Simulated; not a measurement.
Consider the formal hydrolysis of a C–Zn bond: `[CH3][Zn][CH2][CH2][GeH3]` + H₂O → `OC[CH2][GeH3]` + `[CH3][ZnH]`.

Gas-phase electronic energies from the program, PBE0-D4/def2-TZVP geometries. CBS: MP2 limit from def2 TZ/QZ plus the TZ coupled-cluster correction, frozen cores. This one scheme is used for every species. DFT in def2-TZVPP. For Ge outer-core shells are correlated without core-valence functions, which leaves a few kJ/mol of doubt a bond. Scalar relativity is left out up to krypton. One conformer a species, not always the lowest.

```json
{"species": "`[CH3][Zn][CH2][CH2][GeH3]`", "ωB97M-V energy (Eh)": "-3976.45966"}
{"species": "H₂O", "ωB97M-V energy (Eh)": "-76.43342"}
{"species": "`OC[CH2][GeH3]`", "ωB97M-V energy (Eh)": "-2233.10237"}
{"species": "`[CH3][ZnH]`", "ωB97M-V energy (Eh)": "-1819.77149"}
```

Question: Work out ΔE.

Answer: ΔE = (-2233.10237) + (-1819.77149) − (-3976.45966) − (-76.43342) = 0.01922 Eh = +12.1 kcal/mol. CCSD(T)/CBS gives +15.2 kcal/mol.

Largest T1 diagnostic among the species: 0.014.

In def2-TZVPP, CCSD(T) changes the Hartree–Fock value by +8.0 kcal/mol (the triples alone add +1.0 kcal/mol) and MP2 changes it by +10.7 kcal/mol. The D4 term adds +1.7 kcal/mol with B3LYP and +1.0 kcal/mol with PBE0; it sums over pairs of atoms, weighted by their polarisabilities, and B3LYP, whose exchange is more repulsive, gets the larger term.

B3LYP here is the variant with VWN-RPA as its local correlation; programs differ in this.

Wall-clock times of runs on species here (3 to 15 atoms): PBE0-D4/def2-TZVPP single point (4 runs), 0.2 to 5.5 s each on 2 to 4 threads, plus one NVIDIA H100 GPU for one of the runs; CCSD(T)/def2-TZVPP single point (2 runs), 0.3 s to 4.1 min each on 2 to 4 threads. They ran on various AMD EPYC and Arm Neoverse processors (where recorded). Some hosts and some GPUs were shared with other jobs. The program was a development build.
